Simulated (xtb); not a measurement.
xtb input:

```bash
xtb mol.xyz --gfnff --opt tight --chrg 0 --uhf 0
```
mol.xyz:
```
2

K     -0.00000000    -0.00000000    -1.27568737
Cl     0.00000000     0.00000000     1.42576824
```

### Question
What final total energy does it print?

### Answer
-0.13056 Eh (GFN-FF).
